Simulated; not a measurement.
System: Pm, charge 0, multiplicity 6.

Parts of the frozen-core correlation energy in def2-QZVPP (unnamed code hartree). Frozen orbitals: 13; correlated occupied orbitals by spin: 6 and 1; virtual: 119 and 124.

| term | value |
|---|---|
| reference (HF) | -606.52154 |
| MP2 opposite-spin | -0.02346 |
| MP2 same-spin | -0.07560 |
| CCSD correlation | -0.11517 |
| (T) | -0.00487 |
| T1 diagnostic | 0.021 |
| largest doubles amplitude | 0.111 |
| <S^2> of the reference | 8.758 |
